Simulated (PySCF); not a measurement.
Species: C₅H₇F₃O.
Z-matrix (Å and degrees, GFN2-xTB geometry), rows numbered from 1:
```
F 
C   1  1.3554
F   2  1.3559  1  106.01
C   2  1.5271  1  110.23  3   119.51
C   4  1.5412  2  110.91  1  -179.28
O   5  1.4268  4  107.17  2  -109.59
C   6  1.3664  5  109.76  4    12.79
F   7  1.3948  6  109.94  5    87.97
C   7  1.5273  6  107.14  5   -29.76
H   2  1.0996  1  108.06  3  -115.68
H   4  1.0912  2  107.70  1   -56.59
H   5  1.0947  4  111.51  2    10.45
H   5  1.0920  4  112.29  2   133.00
H   7  1.0943  6  109.82  5  -156.58
H   9  1.0877  4  112.96  2   -25.75
H   9  1.0883  4  111.05  2  -149.43
```

Method: B3LYP/def2-SVPD in PySCF (dipole) on a GFN2-xTB geometry, gas phase.

Take the most abundant isotopes and a rigid rotor. The values belong to one conformer with, in the numbering `[F:1][CH:2]([F:3])[C@@H:4]1[CH2:5][O:6][C@H:7]([F:8])[CH2:9]1`, F1–C2–C4–C5 -179°, C2–C4–C5–O6 -110°, C4–C5–O6–C7 13°, C5–O6–C7–F8 88°, O6–C7–C9–C4 34°.

Question: Give the principal moments of inertia and the rotational constants in cm⁻¹.

Answer: Ia = 187.14, Ib = 425.15, Ic = 481.36 u·Å²; 505379 MHz·u·Å²/I gives 2701, 1189 and 1050 MHz, that is A = 0.09008, B = 0.03965, C = 0.03502 cm⁻¹.

Question: Classify the top.

Answer: An asymmetric top; Ray's κ = -0.832.

Question: What does the inertial defect say?

Answer: Not planar: Δ = Ic − Ia − Ib = -130.92 u·Å². For a rigid frame Δ = −2 Σ m c², so Σ m c² = 65.46 u·Å² lies off the ab plane: 11.12 from hydrogen and 54.34 from heavier atoms. The atom farthest from that plane is 2.13 Å away.

Question: Give the other two planar moments, Paa and Pbb, and the rms extents of the mass along the axes.

Answer: Paa = Σ m a² = (Ib + Ic − Ia)/2 = 359.69 and Pbb = Σ m b² = (Ia + Ic − Ib)/2 = 121.68 u·Å². With the mass M = 140.04 u, the rms extents √(P/M) along a, b and c are 1.60, 0.93, 0.68 Å.

Question: Give the coordinates in the principal-axis frame, origin at the centre of mass.

Answer: The sense of each axis is arbitrary; atoms in the order of the calculation.
```tsv
atom	mass (u)	a (Å)	b (Å)	c (Å)
F1	18.998	2.099	1.093	0.289
C2	12.000	1.322	0.127	-0.258
F3	18.998	2.166	-0.873	-0.616
C4	12.000	0.305	-0.375	0.764
C5	12.000	-0.576	-1.488	0.163
O6	15.995	-1.883	-0.944	-0.009
C7	12.000	-1.842	0.414	0.138
F8	18.998	-1.558	1.016	-1.087
C9	12.000	-0.704	0.727	1.108
H10	1.008	0.867	0.533	-1.173
H11	1.008	0.857	-0.722	1.639
H12	1.008	-0.188	-1.829	-0.802
H13	1.008	-0.670	-2.347	0.830
H14	1.008	-2.831	0.787	0.421
H15	1.008	-0.307	1.728	0.957
H16	1.008	-1.061	0.625	2.131
```

Question: Predict some low-J microwave lines.

Answer: The dipole components are |μa| = 1.07 D, |μb| = 0.28 D, |μc| = 2.18 D. The squared components, which scale the intensities, stand as 0.24 : 0.02 : 1.00 (a : b : c). Some lines, for components of 0.1 D or more:

```json
{"type": "c", "branch": "Q", "J(Ka,Kc)": "1(1,1) ← 1(0,1)", "MHz": "1512", "lower level (cm⁻¹)": "0.075"}
{"type": "b", "branch": "Q", "J(Ka,Kc)": "3(2,1) ← 3(1,2)", "MHz": "4379", "lower level (cm⁻¹)": "0.514"}
{"type": "b", "branch": "Q", "J(Ka,Kc)": "4(2,3) ← 4(1,4)", "MHz": "5453", "lower level (cm⁻¹)": "0.776"}
{"type": "c", "branch": "R", "J(Ka,Kc)": "2(1,1) ← 1(0,1)", "MHz": "6267", "lower level (cm⁻¹)": "0.075"}
{"type": "b", "branch": "Q", "J(Ka,Kc)": "3(3,1) ← 3(2,2)", "MHz": "7912", "lower level (cm⁻¹)": "0.659"}
{"type": "b", "branch": "Q", "J(Ka,Kc)": "4(3,2) ← 4(2,3)", "MHz": "7936", "lower level (cm⁻¹)": "0.957"}
{"type": "a", "branch": "R", "J(Ka,Kc)": "4(0,4) ← 3(0,3)", "MHz": "8865", "lower level (cm⁻¹)": "0.447"}
{"type": "b", "branch": "R", "J(Ka,Kc)": "2(2,1) ← 1(1,0)", "MHz": "9152", "lower level (cm⁻¹)": "0.130"}
{"type": "c", "branch": "R", "J(Ka,Kc)": "3(2,1) ← 2(1,1)", "MHz": "11297", "lower level (cm⁻¹)": "0.284"}
{"type": "b", "branch": "R", "J(Ka,Kc)": "3(3,0) ← 2(2,1)", "MHz": "14628", "lower level (cm⁻¹)": "0.435"}
```

Question: Estimate the classical rotational partition function at 25 K, 100 K and 200 K.

Answer: Point group C1, symmetry number σ = 1; q = (√π/σ)·√((kT/h)³/(ABC)), k/h = 20836.6 MHz/K: 11500 at 25 K, 91800 at 100 K, 260000 at 200 K.

GFN2-xTB frequencies: not computed here. Constants of a rigid frame at the computed geometry: no zero-point averaging, no centrifugal distortion.

On Arm Neoverse N1, one thread, shared host with 64 logical CPUs at a one-minute load of 60, this took 1.9 min wall (grids of density and orbitals included) and 0.97 GiB of memory at its peak. This is the B3LYP/def2-SVPD job that gave the dipole, with the excitations it also computed.
